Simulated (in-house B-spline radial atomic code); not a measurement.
Whole-atom quantities along the 27-electron series, configuration 1s2 2s2 2p6 3s2 3p6 3d3/2(4) 3d5/2(5). Breit and QED terms are first order and not part of the total energy; the density at the nucleus is averaged over the nuclear charge. Computed with a radial B-spline atomic code at the basis-set limit: Dirac-Hartree-Fock, jj configuration that fills j = l - 1/2 first, finite nuclei.

For ions that NIST doesn't list, the configuration is carried over from the isoelectronic series.

```csv
ion,Z,E/Z² (Eh),Σ<r²> (bohr²),n(0)/Z³ (bohr⁻³),Lamb diamagnetic shielding (ppm),repulsion over attraction,Breit energy (eV),vacuum polarisation (eV)
Lr76+,103,-2.9918,0.30265,12.108,13559.1,0.04732,1366.7,-431.92
Rf77+,104,-3.0058,0.29492,12.802,13818.1,0.046639,1416.36,-460.6
Db78+,105,?,?,?,?,?,?,?
Sg79+,106,-3.0346,0.28019,14.34,14358.3,0.045291,1520.61,-524.22
Bh80+,107,-3.0494,0.27318,15.192,14640.3,0.044623,1575.32,-559.49
Hs81+,108,?,?,?,?,?,?,?
Mt82+,109,?,?,?,?,?,?,?
Ds83+,110,-3.0957,0.25341,17.986,15537.5,0.042651,1750.57,-680.65
Rg84+,111,-3.1119,0.24722,19.124,15857,0.041998,1813.1,-727.53
Cn85+,112,-3.1284,0.24121,20.289,16186.5,0.04135,1877.75,-777.58
Fl87+,114,-3.1627,0.22972,22.904,16880.8,0.040061,2014.04,-889.44
Mc88+,115,-3.1805,0.22423,24.423,17248.1,0.039417,2085.99,-952.33
Lv89+,116,-3.1988,0.21889,25.981,17627.9,0.038778,2160.49,-1019.55
Ts90+,117,-3.2176,0.2137,27.715,18023.4,0.038139,2237.88,-1092.46
Og91+,118,-3.2369,0.20866,29.588,18434.8,0.037501,2318.23,-1171.19
```

Task: Fill in the row of Db78+.

Result: E/Z² (Eh): -3.0201; Σ<r²> (bohr²): 0.28743; n(0)/Z³ (bohr⁻³): 13.544; Lamb diamagnetic shielding (ppm): 14084.4; repulsion over attraction: 0.045962; Breit energy (eV): 1467.65; vacuum polarisation (eV): -491.31.

Task: Fill in the row of Hs81+.

Result: E/Z² (Eh): -3.0646; Σ<r²> (bohr²): 0.26638; n(0)/Z³ (bohr⁻³): 16.137; Lamb diamagnetic shielding (ppm): 14931.4; repulsion over attraction: 0.043959; Breit energy (eV): 1631.9; vacuum polarisation (eV): -597.5.

Task: Fill in the row of Mt82+.

Result: E/Z² (Eh): -3.08; Σ<r²> (bohr²): 0.25979; n(0)/Z³ (bohr⁻³): 17.007; Lamb diamagnetic shielding (ppm): 15229.4; repulsion over attraction: 0.043304; Breit energy (eV): 1690.22; vacuum polarisation (eV): -637.49.

Task: With what power of Z does the column «Breit energy (eV)» change over this range?

Result: A fit of the logarithm of its size against log Z from Z = 103 to 118 has slope 3.88.

Cost: 15 timed runs behind this took 0.22 to 0.62 s of wall time each (median 0.33 s), on one thread (processor not recorded).
